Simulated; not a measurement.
`C#CO[SiH2]Br` + `N[SiH3]` → `[SiH3]N[SiH2]Br` + `C#CO`  (ligand exchange at the Si–O bond)

Computed with an electronic-structure code on PBE0-D4/def2-TZVP structures; ΔE is electronic, products minus reactants. CCSD(T)/CBS is the MP2 limit (def2-TZVPP, def2-QZVPP) plus CCSD(T) − MP2 in def2-TZVPP, frozen cores. This one scheme is used for every species. DFT in def2-TZVPP. B3LYP here is the variant with VWN-RPA as its local correlation; programs differ in this. HSE06 is defined as in plane-wave codes. For Br outer-core shells are correlated without core-valence functions, which leaves a few kJ/mol of doubt a bond. Scalar relativity is left out up to krypton. One conformer a species, not always the lowest.

| level | ΔE (kJ/mol) | difference from CCSD(T)/CBS |
| --- | --- | --- |
| LDA (SPW92) | 14.4 | -5.7 |
| PBE-D4 | 15.0 | -5.1 |
| BLYP-D4 | 20.2 | 0.1 |
| r2SCAN-D4 | 20.2 | 0.1 |
| B97M-V | 23.7 | 3.6 |
| PBE0-D4 | 15.0 | -5.1 |
| B3LYP-D4 | 20.2 | 0.1 |
| r2SCANh-D4 | 19.7 | -0.4 |
| r2SCAN0-D4 | 19.0 | -1.1 |
| HSE06-D4 | 14.8 | -5.3 |
| BHLYP-D4 | 20.6 | 0.5 |
| CAM-B3LYP-D4 | 22.1 | 2.0 |
| ωB97X-V | 19.7 | -0.4 |
| ωB97M-V | 18.6 | -1.5 |
| B2PLYP | 24.1 | 4.0 |
| PBE-QIDH | 18.6 | -1.5 |
| PBE | 17.8 | -2.3 |
| revPBE | 18.9 | -1.2 |
| BLYP | 25.6 | 5.5 |
| r2SCAN | 20.9 | 0.8 |
| PBE0 | 17.5 | -2.6 |
| B3LYP | 24.8 | 4.7 |
| r2SCANh | 20.5 | 0.4 |
| BHLYP | 25.4 | 5.3 |
| CAM-B3LYP | 24.9 | 4.8 |
| LC-ωPBE | 18.7 | -1.4 |
| RPA@PBE/def2-TZVPP | 21.6 | 1.5 |
| HF/def2-SVP | 13.2 | -6.9 |
| MP2/def2-SVP | 10.7 | -9.4 |
| CCSD/def2-SVP | 9.9 | -10.2 |
| CCSD(T)/def2-SVP | 9.6 | -10.5 |
| HF/def2-TZVPP | 27.0 | 6.9 |
| MP2/def2-TZVPP | 21.7 | 1.6 |
| SCS-MP2/def2-TZVPP | 23.4 | 3.3 |
| CCSD/def2-TZVPP | 21.1 | 1.0 |
| CCSD(T)/def2-TZVPP | 20.2 | 0.1 |
| MP2/def2-QZVPP | 21.9 | 1.8 |
| SCS-MP2/def2-QZVPP | 23.5 | 3.4 |
| HF/CBS(def2) | 27.8 | 7.7 |
| CCSD/CBS(def2) | 21.0 | 0.9 |
| CCSD(T)/CBS | 20.1 | 0 |

Question: What do rigid-rotor, harmonic-oscillator terms from PBE0-D4/def2-TZVP frequencies (298.15 K, 1 bar) make of the CCSD(T)/CBS value? (An estimate is asked.)

Answer: the program gave: ΔZPE = +0.6 kJ/mol, ΔH = +20.7 kJ/mol, ΔS = -5 J/(mol·K), ΔG = +22.1 kJ/mol. Modes under 50 cm⁻¹ make the entropy rough.

Largest T1 diagnostic among the species: 0.013.

In def2-TZVPP, CCSD(T) changes the Hartree–Fock value by −6.8 kJ/mol (the triples alone add −0.9 kJ/mol) and MP2 changes it by −5.3 kJ/mol. The D4 term adds −4.6 kJ/mol with B3LYP and −2.6 kJ/mol with PBE0; it sums over pairs of atoms, weighted by their polarisabilities, and B3LYP, whose exchange is more repulsive, gets the larger term.

CCSD(T)/CBS has its own doubt, a few kJ/mol and more with outer-core shells, so smaller differences from it don't rank the levels.

Wall-clock times of runs on species here (5 to 10 atoms): BLYP-D4/def2-TZVPP single point (4 runs), 0.4 to 1.9 s each; BHLYP-D4/def2-TZVPP single point (4 runs), 0.55 to 3.4 s each; CCSD(T)/def2-SVP single point (4 runs), 0.3 to 6.5 s each; B97M-V/def2-TZVPP single point (4 runs), 1.4 to 8.5 s each; PBE0-D4/def2-TZVP relaxation (4 runs), 3.5 to 30 s each; PBE0-D4/def2-TZVP vibrational analysis (4 runs), 10 s to 2.1 min each. They ran on 4 threads of various Arm Neoverse and Intel Xeon processors. The hosts were shared, and the program was a development build.
